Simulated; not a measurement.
The numbers below are computed, except where a source is named.
Species: In II. Configuration: [Kr] 4d10 5s2. Level of theory: scalar-relativistic Kohn-Sham, exchange-only LDA, spin-unpolarised, spherical densities, finite nucleus; Fermi nuclear charge, rms radius 4.6156 fm (a radial shooting solver on a logarithmic mesh with Libxc functionals).

Unscreened Slater integrals over Kohn-Sham orbitals (cm^-1). Empty in this configuration: 5p.

integral,value
"F0(5s,5s)",79364
"F0(5s,4d)",97611
"G2(5s,4d)",14387
"F0(5s,4p)",100490
"G1(5s,4p)",6019.6
"F0(5s,4s)",101250
"G0(5s,4s)",3997.1
"F0(5s,5p)",68539
"G1(5s,5p)",43292
"F0(4d,4d)",168450
"F2(4d,4d)",83377
"F4(4d,4d)",54461
"F0(4d,4p)",187580
"F2(4d,4p)",92554
"G1(4d,4p)",116960
"G3(4d,4p)",71512
"F0(4d,4s)",193370
"G2(4d,4s)",86810
"F0(4d,5p)",78213
"F2(4d,5p)",19541
"G1(4d,5p)",7427.5
"G3(4d,5p)",6162.3
"F0(4p,4p)",214180
"F2(4p,4p)",111950
"F0(4p,4s)",222760
"G1(4p,4s)",150990
"F0(4p,5p)",79716
"F2(4p,5p)",14628
"G0(4p,5p)",2654.8
"G2(4p,5p)",3322.3
"F0(4s,4s)",232580
"F0(4s,5p)",80133
"G1(4s,5p)",3579.3
"F0(5p,5p)",61523
"F2(5p,5p)",32568

The run behind this needed 2.5 s on one thread (processor not recorded).
